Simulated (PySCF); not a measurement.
B(F)3(NH3) (BF3H3N), SMILES B(F)(F)F.N (of its parts, which are bonded in the computed structure), neutral, multiplicity 1.

Coordinates come from a PBE0-D3(BJ)/def2-SVP optimisation. The isomer is the one that the SMILES or the coordinates give; other isomers of the formula were not compared.

Method: PBE0-D3(BJ)/def2-SVP run with PySCF.

Frequencies are harmonic and unscaled.

Modes within 1.5 cm⁻¹ of each other (mostly degenerate sets) share a row, with their intensities summed.

Estimate the vibrational spectrum. (Estimate from the structure and the level; the computed values follow.)


```
mode   ν (cm⁻¹)  IR (km/mol)  Raman (Å⁴/amu)  depolarisation  moving atoms (share of kinetic energy)
-----  --------  -----------  --------------  --------------  --------------------------------------
1           104          0.0             0.0               –                                  H 97 %
2–3         275         24.1             0.1            0.75                  F 57 %, H 23 %, N 18 %
4–5         451          1.2             0.9            0.75                    F 83 %, H 8 %, B 8 %
6           453          2.0             1.3            0.42                  N 58 %, F 27 %, H 15 %
7           690        108.4             2.2            0.00                          F 55 %, B 38 %
8–9         799          5.3             3.5            0.75                  H 63 %, N 21 %, F 16 %
10          911        276.9             0.4            0.14                          F 51 %, B 49 %
11         1284        207.6             1.7            0.39                          H 81 %, N 19 %
12–13      1305        744.4             0.0               –                          B 76 %, F 20 %
14–15      1612         43.6            13.1            0.75                                  H 95 %
16         3498         20.7            80.8            0.01                                  H 98 %
17–18      3631        136.9            72.5            0.75                           H 92 %, N 8 %
```
